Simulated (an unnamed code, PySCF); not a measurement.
H4Cl3NSi2 (SMILES N[SiH2][Si](Cl)(Cl)Cl), singlet, geometry from GFN2-xTB, with bond 3-1 at 2.4 times its length. Base run: CASSCF(4,6)/STO-3G in PySCF.

Here is a job for PySCF.
```python
from pyscf import gto, scf, mcscf
import numpy

mol = gto.Mole()
mol.atom = '''
    Si    0.317248    0.033231   -0.036812
    Cl    0.862087   -0.710477    1.785856
    Cl    0.427189    4.907480    0.477753
    Cl    1.839199   -0.430628   -1.309052
    Si   -1.752124   -0.764560   -0.774459
    N    -3.086084   -0.395332    0.242130
    H    -2.082893   -0.159713   -2.065189
    H    -1.723309   -2.225933   -0.841670
    H    -3.179481   -0.854237    1.134226
    H    -3.417289    0.553751    0.310822
'''
mol.basis = 'sto-3g'
mol.charge = 0
mol.spin = 0
mol.verbose = 4
mol.build()

mf = scf.RHF(mol)
mf.kernel()
mc = mcscf.CASSCF(mf, 6, 4)
mc.fix_spin_(ss=0.0)
mc.kernel()
occ = numpy.linalg.eigvalsh(mc.fcisolver.make_rdm1(mc.ci, mc.ncas, mc.nelecas))[::-1]
ss = mc.fcisolver.spin_square(mc.ci, mc.ncas, mc.nelecas)[0]
print('natural occupations', occ.round(4), ' <S^2>', round(ss, 4))
```

Programs used: unnamed code, PySCF; a row that names a program was run with it.

The base run was repeated with changes; each row names its change, and settings that it needs were set with it.

```tsv
change	ΔE vs base (mEh)	natural occupations	<S^2> of the state	outcome
base	0.000	1.98 1.00 1.00 0.02 0.00 0.00	0.00	converged
active space = 8 electrons, 9 orbitals	…	…	0.00	converged
active space = 8 electrons, 6 orbitals	-	-	-	not converged
active space = 10 electrons, 9 orbitals	-	-	-	not converged
code = unnamed; correction = SC-NEVPT2, all electrons	-105.6	-	-	converged
code = unnamed	0.017	-	-	converged
active space = 6 electrons, 5 orbitals	-	-	-	not converged
active space = 2 electrons, 3 orbitals	12.348	1.00 1.00 0.00	0.00	converged
correction = SC-NEVPT2	-105.7	1.98 1.00 1.00 0.02 0.00 0.00	0.00	converged
state_average = 2 states	12.350	-	-	converged
orbitals = fixed (CASCI)	…	…	0.00	converged
```

**Question.** What belongs in the gaps?

**Answer.** 
- active space = 8 electrons, 9 orbitals, ΔE vs base (mEh): -21.613
- active space = 8 electrons, 9 orbitals, natural occupations: 1.99 1.98 1.97 1.00 1.00 0.02 0.02 0.02 0.00
- orbitals = fixed (CASCI), ΔE vs base (mEh): 27.402
- orbitals = fixed (CASCI), natural occupations: 2.00 1.00 1.00 0.00 0.00 0.00

Active orbitals are taken around the Fermi level unless the row says otherwise; CASSCF can end in different local minima, and two programs can end on different orbitals. State-averaged rows give the lowest state.
